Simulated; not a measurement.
Molecule: C4H10OSi, net charge 0, singlet state. 
Structure (B3LYP-D3(BJ)/def2-TZVP minimum search):
```xyz
16

C      2.3071    -0.4258     0.2189
Si     1.1119     0.3991    -0.9550
C     -0.4197     1.0303    -0.0218
C     -1.1798    -0.1115     0.5932
C     -2.3312    -0.6715    -0.2115
O     -0.8648    -0.5806     1.6661
H      3.1546    -0.8535    -0.3200
H      2.6923     0.2922     0.9453
H      1.8084    -1.2228     0.7724
H      1.7372     1.5614    -1.6330
H      0.6599    -0.5540    -2.0007
H     -1.0374     1.5997    -0.7191
H     -0.0628     1.6912     0.7703
H     -3.1368     0.0665    -0.2548
H     -2.7007    -1.5845     0.2492
H     -2.0220    -0.8672    -1.2408
```

Basis-set convergence of Hartree-Fock and MP2 correlation energies (hartree) with the program. Cores are frozen in the correlated levels unless marked. Spin-orbit coupling is left out. No relativistic terms.

```
basis        functions       E(HF)  E(corr, MP2)
-----------  ---------  ----------  ------------
cc-pV(D+d)Z        143  -521.12780      -0.84387
cc-pV(T+d)Z        329  -521.20919      -1.04149
cc-pV(Q+d)Z        639  -521.22871      -1.11165
```

Extrapolating the two largest sets (X = 3 and 4) as X^-3: E(corr) = (64·(-1.11165) - 27·(-1.04149))/37 = -1.1628 Eh, an estimate of the basis-set limit. The largest set recovers 95.6 % of it, the smallest 72.6 %.
